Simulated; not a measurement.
Results of a calculation; reference values are marked as such.
Species: Lu. Configuration: [Kr] 4d10 4f14 5s2 5p5 5d2 6s2 (not the ground configuration). Level of theory: scalar-relativistic Kohn-Sham, SCAN, spin-polarised, spherical densities, finite nucleus; open shells are filled with parallel spins first (spin-orbit coupling, left out, can overturn this in heavy ions); meta-GGA in the generalised Kohn-Sham scheme; Fermi nuclear charge, rms radius 5.37 fm (a radial shooting solver on a logarithmic mesh with Libxc functionals).

Local quantities along the radius. ELF = 1/(1 + alpha^2) is the electron localisation function; alpha = (tau - tau_W)/tau_unif compares the Pauli kinetic energy density with that of the uniform gas (summed over spins); s = |grad rho|/(2 (3 pi^2)^(1/3) rho^(4/3)) is the reduced gradient; 4 pi r^2 rho is in e/bohr; r v_xc is r times the local exchange-correlation potential of spin up (hartree bohr, multiplicative part alone). tau is taken from the large components.

r (bohr),ELF,alpha,s,4 pi r^2 rho,r v_xc
0.0008216,0.999,0.02305,0.9660,4.695,-0.1202
0.0009642,0.999,0.02342,0.8861,6.051,-0.1300
0.001122,0.999,0.02395,0.8209,7.675,-0.1411
0.001307,0.999,0.02468,0.7653,9.698,-0.1539
0.001533,0.999,0.02572,0.7159,12.35,-0.1695
0.001785,0.999,0.02703,0.6769,15.45,-0.1863
0.002078,0.999,0.02872,0.6448,19.21,-0.2054
0.002439,0.999,0.03103,0.6179,23.99,-0.2281
0.002839,0.999,0.03389,0.5983,29.38,-0.2521
0.003305,0.999,0.03762,0.5843,35.65,-0.2787
0.003879,0.998,0.04282,0.5753,43.18,-0.3094
0.004516,0.998,0.04947,0.5721,51.13,-0.3411
0.005299,0.997,0.05906,0.5744,60.13,-0.3769
0.006169,0.995,0.07181,0.5820,68.91,-0.4132
0.007182,0.992,0.08995,0.5950,77.44,-0.4513
0.008428,0.986,0.1181,0.6147,85.48,-0.4935
0.009811,0.975,0.1588,0.6388,91.50,-0.5364
0.01142,0.953,0.2214,0.6671,95.30,-0.5850
0.0134,0.904,0.3261,0.6978,96.44,-0.6515
0.0156,0.811,0.4834,0.7210,94.87,-0.7411
0.01817,0.660,0.7175,0.7246,91.42,-0.5566
0.02132,0.479,1.043,0.6864,87.42,-0.5404
0.02482,0.362,1.328,0.5959,85.36,-0.7188
0.02889,0.330,1.425,0.4668,87.07,-0.6903
0.0339,0.390,1.250,0.3437,94.21,-0.6008
0.03947,0.517,0.9673,0.2847,105.4,-0.6980
0.04595,0.651,0.7317,0.2882,117.9,-1.044
0.05392,0.733,0.6036,0.3375,127.5,-1.069
0.06277,0.736,0.5988,0.4047,128.8,-1.150
0.07308,0.655,0.7257,0.4679,121.6,-1.077
0.08576,0.485,1.031,0.4856,108.9,-0.9037
0.09984,0.358,1.340,0.4093,99.75,-1.104
0.1172,0.369,1.307,0.2725,99.90,-1.076
0.1364,0.513,0.9741,0.2112,108.5,-1.068
0.1588,0.672,0.6987,0.2536,116.5,-1.518
0.1863,0.731,0.6072,0.3648,112.7,-1.556
0.2169,0.650,0.7332,0.4900,94.71,-1.377
0.2525,0.413,1.192,0.5482,72.07,-1.833
0.2963,0.254,1.716,0.3895,57.82,-1.178
0.345,0.356,1.344,0.1831,58.58,-1.344
0.4016,0.590,0.8339,0.1715,65.83,-1.758
0.4713,0.709,0.6410,0.2799,67.73,-1.787
0.5487,0.690,0.6703,0.4067,58.94,-1.770
0.6388,0.574,0.8621,0.5244,44.23,-0.8746
0.7496,0.414,1.190,0.5856,30.16,-1.650
0.8727,0.346,1.374,0.5687,21.46,-1.391
1.016,0.386,1.262,0.5419,16.28,-1.099
1.192,0.474,1.054,0.5842,12.40,-1.167
1.388,0.505,0.9894,0.6958,9.088,-1.098
1.616,0.439,1.130,0.8419,6.143,-1.068
1.896,0.312,1.485,0.9669,3.836,-1.245
2.207,0.222,1.870,0.9793,2.492,-1.010
2.59,0.232,1.821,0.8982,1.736,-1.018
3.016,0.356,1.346,0.8940,1.320,-0.9676
3.511,0.488,1.025,1.037,0.9841,-0.8275
4.12,0.551,0.9032,1.359,0.6523,-1.057
4.796,0.514,0.9715,1.884,0.3799,-0.6093
5.583,0.374,1.294,2.747,0.1847,-0.1602
6.552,0.174,2.180,4.313,0.06960,-0.3425
7.628,0.049,4.388,7.050,0.02199,-0.2984
8.88,0.008,10.87,12.36,0.005463,-0.1867
10.42,0.001,35.70,24.28,0.0009511,-0.09444
12.13,0.000,139.2,50.39,0.0001352,-0.04251

On this mesh the ELF has minima near r = 0.029, 0.100, 0.30, 0.87, 2.2 bohr, which separate the shells, and maxima near 0.063 (0.74), 0.19 (0.73), 0.47 (0.71), 1.4 (0.51), 4.1 (0.55).

Cost: the calculation behind this needed 0.81 s (wall time) on one thread of Arm Neoverse N1. The host was shared with other jobs.
